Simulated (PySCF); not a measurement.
C₄H₅F₃O₂S.
Atom-mapped SMILES: `[CH2:1]=[C:2]([C:3]([F:4])([F:5])[F:6])[S:7]([CH3:8])(=[O:9])=[O:10]` (hydrogens: H11, H12 on C1; H13, H14, H15 on C8)

Level of theory: PySCF 2.14.0, PBE0-D3(BJ)/def2-SVP geometry optimisation, gas phase.

(1) What internal coordinates does the optimisation give?

Answers

(1) 
```tsv
bond	length (bohr)
C1=C2	2.513
C2–C3	2.845
C3–F4, C3–F5	2.528
C3–F6	2.501
C2–S7	3.403
S7–C8	3.365
S7=O9, S7=O10	2.754
C1–H11	2.066
C1–H12	2.065
C8–H13, C8–H14, C8–H15	2.073
```

Bonds in one row agree within 0.02 bohr and their mean is given. A selection of angles:
```tsv
angle	degrees
C2–C1–H11	119.3
C2–C1–H12	120.9
H11–C1–H12	119.8
C1–C2–C3	123.5
C1–C2–S7	117.8
C3–C2–S7	118.5
C2–C3–F4	110.8
F4–C3–F5	107.3
C2–S7–C8	105.0
C2–S7–O9	107.2
C2–S7–O10	106.3
C8–S7–O9	108.2
O9–S7–O10	121.5
S7–C8–H13	109.1
S7–C8–H14	104.4
H13–C8–H14	110.6
```

Dihedral angles: C1–C2–C3–F4 -12° (synperiplanar); C1–C2–S7–C8 113° (anticlinal). The mirror-image conformer, all signs reversed, is as good.

Of the pairs four or more bonds apart, O10···H11 is among the closest relative to their van der Waals radii: 2.35 Å, 86 % of the sum of Bondi's values. The C–C distances run from 1.330 Å (C1=C2, drawn double) to 1.505 Å (C2–C3, drawn single), a spread of 0.175 Å. S7 (sulfonyl sulfur) is distorted tetrahedral (angles from 105.0° to 121.5°). The 2 C–S bonds span 1.780 Å (S7–C8, drawn single) to 1.801 Å (C2–S7, drawn single), a spread of 0.021 Å.

Point group: C1 (no symmetry element, even within 0.4 Å). Not checked by PBE0-D3(BJ)/def2-SVP frequencies. The numbers are those of one conformer.

Time and hardware: the PBE0-D3(BJ)/def2-SVP geometry optimisation behind this (15 atoms in its input) took 2.9 min on one thread (processor not recorded).
